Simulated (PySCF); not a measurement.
Isomers of C11H12, mass 144.094 u with the commonest isotopes. Method: PBE0/pcSseg-1 in PySCF (dipole) on a GFN2-xTB geometry, gas phase. One conformer each, none proved a minimum here; rigid rotors.

Problem. Order these by rotational constant B, smallest first.
A. `C#C[C@@]1(C#CC)[C@@H]2CC[C@H]1C2`
B. `[CH:1]#[C:2][c:3]1[cH:4][c:5]([CH3:6])[cH:7][cH:8][c:9]1[CH2:10][CH3:11]` with C8–C9–C10–C11 98°
C. `[CH2:1]=[CH:2][c:3]1[cH:4][cH:5][cH:6][c:7]([C:8](=[CH2:9])[CH3:10])[cH:11]1` with C1–C2–C3–C4 -172°, C6–C7–C8–C9 142°
D. `[CH2:1]=[C:2]1[CH:3]=[CH:4][CH:5]=[C:6]([CH:7]2[CH2:8][CH2:9]2)[CH:10]=[CH:11]1` with C5–C6–C7–C8 -36°
E. `C(C)(C)C#C/C=C\C#CC=C`

Solution. D (645.0 MHz), E (667.2 MHz), C (780.9 MHz), B (850.6 MHz), A (1010 MHz).

Problem. Order these by out-of-plane moment Σ m c² = (Ia + Ib − Ic)/2, largest first.
A. `C#C[C@@]1(C#CC)[C@@H]2CC[C@H]1C2`
B. `[CH2:1]=[C:2]1[CH:3]=[CH:4][CH:5]=[C:6]([CH:7]2[CH2:8][CH2:9]2)[CH:10]=[CH:11]1` with C5–C6–C7–C8 -36°
C. `[CH2:1]=[CH:2][c:3]1[cH:4][cH:5][cH:6][c:7]([C:8](=[CH2:9])[CH3:10])[cH:11]1` with C1–C2–C3–C4 -172°, C6–C7–C8–C9 142°
D. `[CH:1]#[C:2][c:3]1[cH:4][c:5]([CH3:6])[cH:7][cH:8][c:9]1[CH2:10][CH3:11]` with C8–C9–C10–C11 98°
E. `C=CC#C/C=C\C#CC(C)C`

Solution. A (54.88 u·Å²), E (25.70 u·Å²), D (24.89 u·Å²), B (19.95 u·Å²), C (17.19 u·Å²).

Problem. Order these by radius of gyration √(Σ m r²/M), largest first.
A. `C#C[C@@]1(C#CC)[C@@H]2CC[C@H]1C2`
B. `[CH:1]#[C:2][c:3]1[cH:4][c:5]([CH3:6])[cH:7][cH:8][c:9]1[CH2:10][CH3:11]` with C8–C9–C10–C11 98°
C. `C=CC#C/C=C\C#CC(C)C`
D. `[CH2:1]=[C:2]1[CH:3]=[CH:4][CH:5]=[C:6]([CH:7]2[CH2:8][CH2:9]2)[CH:10]=[CH:11]1` with C5–C6–C7–C8 -36°
E. `[CH2:1]=[CH:2][c:3]1[cH:4][cH:5][cH:6][c:7]([C:8](=[CH2:9])[CH3:10])[cH:11]1` with C1–C2–C3–C4 -172°, C6–C7–C8–C9 142°

Solution. C (2.814 Å), D (2.545 Å), E (2.499 Å), B (2.428 Å), A (2.323 Å).

```json
{"SMILES": "C=C1C=CC=C(C2CC2)C=C1", "point group": "near Cs", "Ia (u·Å²)": "169.90", "Ib (u·Å²)": "783.50", "Ic (u·Å²)": "913.50", "κ": "-0.92", "μa (D)": "1.52", "μb (D)": "0.13", "μc (D)": "0.01"}
{"SMILES": "C=Cc1cccc(C(=C)C)c1", "point group": "C1", "Ia (u·Å²)": "269.86", "Ib (u·Å²)": "647.21", "Ic (u·Å²)": "882.68", "κ": "-0.68", "μa (D)": "0.33", "μb (D)": "0.30", "μc (D)": "0.15"}
{"SMILES": "C#Cc1cc(C)ccc1CC", "point group": "C1", "Ia (u·Å²)": "280.24", "Ib (u·Å²)": "594.13", "Ic (u·Å²)": "824.60", "κ": "-0.60", "μa (D)": "0.50", "μb (D)": "0.46", "μc (D)": "0.17"}
{"SMILES": "C=CC#C/C=C\\C#CC(C)C", "point group": "C1", "Ia (u·Å²)": "409.03", "Ib (u·Å²)": "757.52", "Ic (u·Å²)": "1115.14", "κ": "-0.45", "μa (D)": "0.71", "μb (D)": "0.87", "μc (D)": "0.03"}
{"SMILES": "C#C[C@@]1(C#CC)[C@@H]2CC[C@H]1C2", "point group": "–", "Ia (u·Å²)": "332.26", "Ib (u·Å²)": "500.16", "Ic (u·Å²)": "722.65", "κ": "-0.24", "μa (D)": "0.43", "μb (D)": "0.91", "μc (D)": "0.01"}
```

Cost: 5 timed runs behind this (PBE0/pcSseg-1 NMR shielding; inputs of 23 atoms) needed 51 s to 3.6 min of wall time each (median 62 s), on one thread of Intel Xeon at 2.5 GHz (where recorded). Some hosts were shared with other jobs, which can slow a run.
